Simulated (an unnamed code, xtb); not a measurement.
## Two structures of CH3AlBFO

We compare a, `O=B[CH2][AlH][F]`, a singlet, with b, a singlet given by its coordinates. Both are isolated molecules in the gas phase, relaxed with B3LYP/6-31G*; the shapes shown needn't be the lowest conformers.

a (Å):

```xyz
8

C     0.9688   -0.6217   -1.0442
Al    0.9916    1.1672   -1.8684
B     0.4387   -0.5367    0.3812
F    -0.2646    1.5646   -2.8750
O     0.0106   -0.3890    1.5068
H     0.3410   -1.2978   -1.6372
H     1.9935   -1.0159   -1.0282
H     2.1418    2.2269   -1.6597
```

b (Å):

```xyz
8

C    -0.3224   -0.2198   -1.0715
Al    0.5270    0.5280    0.5270
B     0.9480    0.5584   -1.6790
F     1.3071    0.6505   -2.9595
O     1.6725    1.1568   -0.6788
H    -0.3227   -1.3039   -1.2277
H    -1.2978    0.1612   -1.3927
H     0.6117    0.7602    2.0863
```

Close contacts (Å): C1–Al2 1.96, C1–B3 1.61, Al2–B3 2.25, Al2–O5 1.78, B3–F4 1.33, B3–O5 1.37, C1–H6 1.10, C1–H7 1.10, Al2–H8 1.58.

Problem. Estimate which is lower in electronic energy at CCSD(T)/def2-SVP + ΔMP2/def2-TZVPP, and by roughly how much.

Solution. Too close to call at this level: CCSD(T)/def2-SVP + ΔMP2/def2-TZVPP gives E(b) − E(a) = −4.04 kJ/mol.

Level by level:

```tsv
level	geometry	E(b) − E(a) (kJ/mol)	departure from the last row (kJ/mol)	job, with rough time for the two
GFN2-xTB	GFN2-xTB	+108.96	+113.00	optimisation
HF/STO-3G	GFN2-xTB	−79.99	−75.94	single point, 0.58 s
r2SCAN-D4/def2-SVP	GFN2-xTB	−16.04	−12.00	single point, 4.6 s
B3LYP/6-31G*	B3LYP/6-31G*	−2.07	+1.97	optimisation, 84 s
HF/def2-SVP	B3LYP/6-31G*	−2.91	+1.13	part of the CCSD(T) run
MP2/def2-SVP	B3LYP/6-31G*	+9.77	+13.81	part of the CCSD(T) run
CCSD(T)/def2-SVP	B3LYP/6-31G*	+5.32	+9.36	single point
CCSD(T)/def2-SVP + ΔMP2/def2-TZVPP	B3LYP/6-31G*	−4.04		single point, 30 s
```

The largest departure from CCSD(T)/def2-SVP + ΔMP2/def2-TZVPP is that of GFN2-xTB, 113.00 kJ/mol. The last row adds to CCSD(T) the change of the MP2 difference between the two basis sets, here −9.36 kJ/mol.

With harmonic frequencies from B3LYP/6-31G* (ideal gas, rigid rotor, one conformer each, 298.15 K, 1 atm): on the last row, ΔE + ΔZPE = −1.74 kJ/mol. A mode under 50 cm⁻¹ makes harmonic enthalpies and free energies unreliable, so none is given.

The correlated steps freeze 9 core orbitals. Codes used: unnamed code, xtb 6.7.1; the last row on 1 thread of Intel(R) Xeon(R) Platinum 8259CL CPU @ 2.50GHz (Skylake/Cascade Lake) on a shared host.
